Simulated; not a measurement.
## Reading a saddle point

A first-order saddle point of SiNH7O4, closed shell, PBE0-D4/def2-TZVP, with one imaginary mode of 555i cm⁻¹:

```
13
angstrom
Si -0.0397 -0.5851 0.1255
O -0.0350 1.5330 0.7892
O 0.1632 -1.9845 -0.7269
O -1.6551 -0.6017 0.3945
O 1.0649 -0.6985 1.3184
H 0.3434 1.3944 -0.5475
N 0.5107 0.5138 -1.2480
H -0.7483 2.1223 1.0386
H -0.1052 -2.7909 -0.2858
H -1.9397 0.1344 0.9387
H 1.0728 0.1374 1.8017
H -0.0977 0.4796 -2.0569
H 1.4658 0.3459 -1.5414
```

Computed with an electronic-structure code (basis: def2-TZVPP and def2-QZVPP); correlated methods freeze the cores. Extrapolation: Hartree–Fock as exp(−7.88 √X), correlation as X^−2.97.

Problem. Which contacts change along the imaginary mode, and what lies on either side? (A judgement: the text doesn't fix the answer.)

Solution. By the calculation: The step is SiH₄O₄ ([OH][Si]([OH])([OH])[OH]) + NH₃ → SiNH₅O₃ ([NH2][Si]([OH])([OH])[OH]) + H₂O, with the molecules in contact on both sides. Shortening one way: Si1–N7, O2–H6; lengthening the same way: Si1–O2, H6–N7.
| pair | one side (Å) | saddle (Å) | other side (Å) |
| --- | --- | --- | --- |
| Si1–N7 | 2.04 | 1.84 | 1.73 |
| O2–H6 | 2.59 | 1.40 | 0.98 |
| Si1–O2 | 1.67 | 2.22 | 3.04 |
| H6–N7 | 1.01 | 1.14 | 1.99 |

Problem. Which side is lower, and how far does the saddle lie above each? (An estimate is asked for; the value comes from the calculation.)

Solution. The calculation gives: The side with Si1–O2, H6–N7 short is lower by 0.312 eV; the saddle lies 1.469 eV above it and 1.157 eV above the other (CCSD(T) at an estimated basis limit (MP2 extrapolated from triple and quadruple zeta, plus CCSD(T) − MP2 in triple zeta); electronic energies).

The T1 diagnostic stays at or below 0.012.

Labels in which every atom is bracketed show which atoms are joined, not bond orders.

For scale, one of the runs: CCSD(T)/def2-TZVPP, 295 basis functions, launched by `dft run in.yaml --threads 8 --pin off --events-out ev --progress --plain --max-ram 19148MiB`. Time: 4.5 min of wall clock on 8 CPU threads of an Intel Xeon; the host was shared. Peak host memory: 10 GiB.
